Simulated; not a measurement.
TiO(hfac)2 (C₁₀H₂F₁₂O₅Ti). The state is a singlet with charge 0. Geometry r2SCAN-D4/def2-SVP; atoms count from 1.

```xyz
30

Ti   -0.466    0.659   -0.264
O    -1.341    1.894   -0.758
O    -1.564   -0.978   -0.691
C    -2.401   -1.642   -0.015
C    -3.107   -2.748   -0.810
F    -2.205   -3.637   -1.236
F    -3.722   -2.225   -1.870
F    -4.015   -3.392   -0.068
C    -2.687   -1.464    1.344
C    -1.965   -0.514    2.077
C    -2.187   -0.378    3.589
F    -2.538    0.873    3.886
F    -1.054   -0.668    4.235
F    -3.145   -1.203    4.027
O    -1.085    0.268    1.615
H    -3.425   -2.093    1.837
O     1.218    1.466    0.496
C     2.346    1.719   -0.016
C     3.298    2.478    0.918
F     3.552    1.733    1.998
F     2.734    3.620    1.312
F     4.460    2.763    0.319
C     2.772    1.344   -1.297
C     1.925    0.569   -2.099
C     2.413    0.058   -3.461
F     1.588    0.469   -4.423
F     2.431   -1.278   -3.456
F     3.646    0.496   -3.744
O     0.753    0.202   -1.803
H     3.769    1.608   -1.643
```

Single mean-field runs in def2-TZVP are fitted with def2-universal-jkfit.

Q: Estimate the Mulliken populations of the heavy atoms from the PBE0/def2-TZVP orbitals of the program.

A: 
```json
{"atom": "Ti1", "charge (e)": "1.22", "d electrons": "2.20"}
{"atom": "O2", "charge (e)": "-0.48", "d electrons": "–"}
{"atom": "O3", "charge (e)": "-0.44", "d electrons": "–"}
{"atom": "C4", "charge (e)": "0.36", "d electrons": "–"}
{"atom": "C5", "charge (e)": "0.44", "d electrons": "–"}
{"atom": "F6", "charge (e)": "-0.14", "d electrons": "–"}
{"atom": "F7", "charge (e)": "-0.13", "d electrons": "–"}
{"atom": "F8", "charge (e)": "-0.15", "d electrons": "–"}
{"atom": "C9", "charge (e)": "-0.45", "d electrons": "–"}
{"atom": "C10", "charge (e)": "0.36", "d electrons": "–"}
{"atom": "C11", "charge (e)": "0.44", "d electrons": "–"}
{"atom": "F12", "charge (e)": "-0.13", "d electrons": "–"}
{"atom": "F13", "charge (e)": "-0.14", "d electrons": "–"}
{"atom": "F14", "charge (e)": "-0.15", "d electrons": "–"}
{"atom": "O15", "charge (e)": "-0.44", "d electrons": "–"}
{"atom": "O17", "charge (e)": "-0.44", "d electrons": "–"}
{"atom": "C18", "charge (e)": "0.36", "d electrons": "–"}
{"atom": "C19", "charge (e)": "0.44", "d electrons": "–"}
{"atom": "F20", "charge (e)": "-0.14", "d electrons": "–"}
{"atom": "F21", "charge (e)": "-0.13", "d electrons": "–"}
{"atom": "F22", "charge (e)": "-0.15", "d electrons": "–"}
{"atom": "C23", "charge (e)": "-0.45", "d electrons": "–"}
{"atom": "C24", "charge (e)": "0.36", "d electrons": "–"}
{"atom": "C25", "charge (e)": "0.44", "d electrons": "–"}
{"atom": "F26", "charge (e)": "-0.13", "d electrons": "–"}
{"atom": "F27", "charge (e)": "-0.14", "d electrons": "–"}
{"atom": "F28", "charge (e)": "-0.15", "d electrons": "–"}
{"atom": "O29", "charge (e)": "-0.44", "d electrons": "–"}
```
Mulliken values depend strongly on the basis.

Q: And the Mayer bond orders between heavy atoms (over 0.3)?

A: Ti1–O2 2.22 (1.59 Å); Ti1–O3 0.51 (2.02 Å); Ti1–O15 0.51 (2.02 Å); Ti1–O17 0.51 (2.02 Å); Ti1–O29 0.51 (2.02 Å); O3–C4 1.37 (1.26 Å); C4–C5 1.01 (1.53 Å); C4–C9 1.35 (1.40 Å); C5–F6 1.16 (1.34 Å); C5–F7 1.18 (1.33 Å); C5–F8 1.15 (1.34 Å); C9–C10 1.35 (1.40 Å); C10–C11 1.01 (1.53 Å); C10–O15 1.37 (1.26 Å); C11–F12 1.18 (1.33 Å); C11–F13 1.16 (1.34 Å); C11–F14 1.15 (1.34 Å); O17–C18 1.37 (1.26 Å); C18–C19 1.01 (1.53 Å); C18–C23 1.35 (1.40 Å); C19–F20 1.16 (1.34 Å); C19–F21 1.18 (1.33 Å); C19–F22 1.15 (1.34 Å); C23–C24 1.35 (1.40 Å); C24–C25 1.01 (1.53 Å); C24–O29 1.37 (1.26 Å); C25–F26 1.18 (1.33 Å); C25–F27 1.16 (1.34 Å); C25–F28 1.15 (1.34 Å).
